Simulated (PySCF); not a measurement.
Several species in one continuum solvent.

Level: CAM-B3LYP/def2-SVPD in PySCF, non-relativistic, each on one gas-phase PBE0-D3(BJ)/def2-SVP geometry that isn't relaxed in the solvent. The solvent is an IEF-PCM continuum (van der Waals radii × 1.2). Specific hydrogen bonds and non-electrostatic terms are outside this model.

Question: Order them by E(solvent) − E(gas) in chloroform (ε = 4.711), most negative first (kcal/mol).
A. `[CH3:1][SiH:2]1[CH2:3][CH2:4][CH2:5][CH2:6]1` with C1–Si2–C3–C4 107°, Si2–C3–C4–C5 35°, C3–C4–C5–C6 -50°, C4–C5–C6–Si2 38°
B. `[CH2:1]=[CH:2][CH2:3][CH2:4][CH2:5][SiH3:6]` with C1–C2–C3–C4 121°, C2–C3–C4–C5 179°, C3–C4–C5–Si6 178°
C. `[CH3:1]/[CH:2]=[C:3](\[CH3:4])[CH2:5][SiH3:6]` with C2–C3–C5–Si6 -100°
D. `[CH3:1][CH2:2][CH2:3][CH2:4][CH3:5]` with C1–C2–C3–C4 180°, C2–C3–C4–C5 180°
E. `[CH3:1][CH2:2][CH2:3][NH:4][CH2:5][CH2:6][CH3:7]` with C1–C2–C3–N4 178°, C2–C3–N4–C5 180°, C3–N4–C5–C6 180°, N4–C5–C6–C7 -178° (di-propylamine)

Answer: E (-2.1), B (-1.3), C (-1.1), A (-0.7), D (-0.4).

```
          SMILES  charge  ΔE (kcal/mol)  polarisation term (kcal/mol)  HOMO shift (eV)  dipole gas (D)  dipole solvent (D)  atoms  lowest singlet, gas (eV)  lowest singlet, solvent (eV)
         CCCNCCC       0           -2.1                          -2.3            -0.01            0.81                1.11     22                      6.10                          6.27
    C=CCCC[SiH3]       0           -1.3                          -1.4            +0.06            0.61                0.75     18                      7.30                          7.18
C/C=C(\C)C[SiH3]       0           -1.1                          -1.1            +0.08            0.73                0.87     18                      6.09                          6.07
    C[SiH]1CCCC1       0           -0.7                          -0.7            +0.11            0.49                0.64     18                      7.64                          7.64
           CCCCC       0           -0.4                          -0.4            +0.12            0.08                0.10     17                      8.74                          8.69
```

The polarisation term is half the interaction of the solute with the induced surface charges. Singlets are vertical TDDFT energies (frozen core, non-equilibrium response), the lowest in each medium.

Time and hardware: 10 timed runs behind this (TDDFT CAM-B3LYP/def2-SVPD; inputs of 17 to 22 atoms) needed 36 s to 3.9 min of wall time each (median 88 s), on one thread of various AMD EPYC and Intel Xeon processors (where recorded). Some hosts were shared with other jobs.
